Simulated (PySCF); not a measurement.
## What settings do to a single point of [Ra(OH)]+

The sound run of [Ra(OH)]+ (singlet) uses PySCF 2.14.0, RKS B3LYP, Ra CRENBL with ECP78, O def2-SVP, H def2-SVP; non-relativistic Hamiltonian with scalar-relativistic core potentials where named; density fitting; no spin-orbit coupling, grid (50, 194), threshold 1e-8 Eh and 55 cycles, at the relaxed geometry:

```xyz
3

Ra   -0.0410    0.0000   -0.0360
O     0.1515    0.0000    2.2116
H     0.2351    0.0000    3.1714
```

There Ra1 has a Mulliken charge of 1.44 e and the dipole about the centre of mass is 4.11 D. Each run below changes one thing and starts from free metal ions and neutral atoms unless it says otherwise; with 55 cycles, smearing, a level shift and second-order steps follow where DIIS fails, and their cycles count. Energy shifts count from the sound run.

| change | outcome | cycles | energy shift (eV) | largest force component (eV/Å) | charge on Ra1 (e) | dipole about the centre of mass (D) |
| --- | --- | --- | --- | --- | --- | --- |
| start from a density of up to 30 smeared cycles (not counted) | converged | 6 | 0.0000 | 0.01 | 1.44 | 4.11 |
| all coordinates × 1.12 | converged | 11 | 0.75 | 4.21 | 1.43 | 5.54 |
| spin (2S) set to 1, limit 71 cycles | refused | – | – | – | – | – |

(1) How does the run with this change end: cycle limit 8?

Forces carry noise of the integration grid, about 0.01 to 0.03 eV/Å.

No frequency check is given that shows the relaxed geometry to be a minimum.

Results:

(1) outcome not converged, cycles 8.

Timing: 5 of the runs behind this (PySCF; inputs of 3 atoms; 1 unconverged or failed) lasted 0.3 to 6.3 s of wall time each (median 0.8 s), on 2 threads of Arm Neoverse V1. The hosts were shared, so the times are rough.
